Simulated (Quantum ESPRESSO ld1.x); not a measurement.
Values are calculated unless marked as measured or tabulated.
Input (ld1.x (Quantum ESPRESSO 7.5)):

```
 &input
    zed=87.0,
    iswitch=1,
    rel=0,
    dft='SLA-VWN',
    config='[Xe] 4f14',
    prefix='ld1',
    max_out_wfc=37,
    file_charge='ld1.rho',
 /
```

Command: `OMP_NUM_THREADS=1 ld1.x < ld1.in > ld1.out`

Output (excerpt):

```
     Program LD1 v.7.5 starts

     --------------------------- All-electron run ----------------------------

     atomic number is 87.00
     dft =SLA-VWN   lsd =0 sic =0 latt =0  beta=0.20 tr2=1.0E-14
     Exchange-correlation= SLA-VWN
                           (   1   2   0   0   0   0   0)
     mesh =2009 r(mesh) =  99.29467 a.u. xmin = -7.00 dx = 0.00800
     1 Ry =  13.60569312 eV

     n l     nl                  e(Ry)          e(Ha)          e(eV)
     1 0     1S 1( 2.00)     -6597.1320     -3298.5660    -89758.5542
     2 0     2S 1( 2.00)     -1153.9539      -576.9769    -15700.3420
     2 1     2P 1( 6.00)     -1115.3818      -557.6909    -15175.5431
     3 0     3S 1( 2.00)      -305.7772      -152.8886     -4160.3102
     3 1     3P 1( 6.00)      -287.1110      -143.5555     -3906.3444
     4 0     4S 1( 2.00)       -94.8713       -47.4356     -1290.7893
     4 1     4P 1( 6.00)       -86.4423       -43.2212     -1176.1077
     3 2     3D 1(10.00)      -252.1915      -126.0958     -3431.2408
     5 0     5S 1( 2.00)       -39.7298       -19.8649      -540.5515
     5 1     5P 1( 6.00)       -36.3692       -18.1846      -494.8276
     4 2     4D 1(10.00)       -70.7733       -35.3866      -962.9197
     4 3     4F 1(14.00)       -49.2321       -24.6160      -669.8363

     final scf error:  6.5E-15 reached in  20 iterations

     Etot =  -44690.953001 Ry,  -22345.476501 Ha, -608051.391912 eV

     Ekin =   44679.052245 Ry,   22339.526123 Ha,  607889.473875 eV
     Encl = -104106.136970 Ry,  -52053.068485 Ha,-1416436.151832 eV
     Eh   =   15481.935924 Ry,    7740.967962 Ha,  210642.469127 eV
     Exc  =    -745.804201 Ry,    -372.902100 Ha,  -10147.183083 eV

     normalization and overlap integrals

     s(1S/1S) =  1.000000  <r> =   0.0174  <r2> =    0.0004  r(max) =   0.0116
     s(2S/2S) =  1.000000  <r> =   0.0730  <r2> =    0.0062  r(max) =   0.0627
     s(2P/2P) =  1.000000  <r> =   0.0616  <r2> =    0.0046  r(max) =   0.0485
     s(3S/3S) =  1.000000  <r> =   0.1825  <r2> =    0.0379  r(max) =   0.1703
     s(3P/3P) =  1.000000  <r> =   0.1733  <r2> =    0.0347  r(max) =   0.1598
     s(4S/4S) =  1.000000  <r> =   0.3927  <r2> =    0.1733  r(max) =   0.3731
     s(4P/4P) =  1.000000  <r> =   0.3930  <r2> =    0.1749  r(max) =   0.3701
     s(3D/3D) =  1.000000  <r> =   0.1505  <r2> =    0.0264  r(max) =   0.1247
     s(5S/5S) =  1.000000  <r> =   0.7831  <r2> =    0.6816  r(max) =   0.7604
     s(5P/5P) =  1.000000  <r> =   0.8084  <r2> =    0.7284  r(max) =   0.7789
     s(4D/4D) =  1.000000  <r> =   0.3913  <r2> =    0.1758  r(max) =   0.3585
     s(4F/4F) =  1.000000  <r> =   0.3825  <r2> =    0.1711  r(max) =   0.3079

     ------------------------ End of All-electron run ------------------------
```

Run on one thread of a shared host, so times are rough (Intel(R) Xeon(R) Processor @ 2.60GHz): 0.41 s of CPU time, 1.1 s wall, 20 iterations on 2009 mesh points.
